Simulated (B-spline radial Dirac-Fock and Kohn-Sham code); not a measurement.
## Magnetic form factor of the 5f shell of Es

System: neutral einsteinium, [Rn] 5f9 6d2 7s2 (not the ground configuration).

Method: relativistic Hartree-Fock (Dirac-Fock) wave functions, averaged over the configuration. Computed with a B-spline atomic structure program. ⟨j_K⟩ is the integral of the 5f radial density with the spherical Bessel function j_K(4πsr), s = sin θ/λ.

| s (Å⁻¹) | ⟨j0⟩ | ⟨j2⟩ | ⟨j4⟩ | ⟨j6⟩ |
| --- | --- | --- | --- | --- |
| 0 | 1.0000 | 0.0000 | 0.0000 | 0.0000 |
| 0.09 | 0.9234 | 0.0300 | 0.0004 | 0.0000 |
| 0.11 | 0.8881 | 0.0434 | 0.0010 | 0.0000 |
| 0.13 | 0.8478 | 0.0584 | 0.0018 | 0.0000 |
| 0.15 | 0.8033 | 0.0744 | 0.0030 | 0.0001 |
| 0.17 | 0.7557 | 0.0910 | 0.0047 | 0.0002 |
| 0.2 | 0.6804 | 0.1160 | 0.0082 | 0.0005 |
| 0.24 | 0.5771 | 0.1474 | 0.0146 | 0.0011 |
| 0.28 | 0.4758 | 0.1743 | 0.0231 | 0.0023 |
| 0.32 | 0.3810 | 0.1950 | 0.0331 | 0.0042 |
| 0.38 | 0.2567 | 0.2134 | 0.0499 | 0.0084 |
| 0.44 | 0.1579 | 0.2171 | 0.0669 | 0.0141 |
| 0.52 | 0.0652 | 0.2036 | 0.0870 | 0.0238 |
| 0.6 | 0.0105 | 0.1762 | 0.1014 | 0.0345 |
| 0.7 | -0.0192 | 0.1338 | 0.1098 | 0.0474 |
| 0.82 | -0.0215 | 0.0844 | 0.1072 | 0.0598 |
| 0.96 | -0.0058 | 0.0397 | 0.0919 | 0.0676 |
| 1.12 | 0.0136 | 0.0095 | 0.0674 | 0.0677 |
| 1.31 | 0.0263 | -0.0038 | 0.0394 | 0.0589 |
| 1.53 | 0.0271 | -0.0027 | 0.0160 | 0.0432 |

Radial moments of the shell: ⟨r²⟩ = 1.345, ⟨r⁴⟩ = 3.582, ⟨r⁶⟩ = 18.45 in powers of bohr.
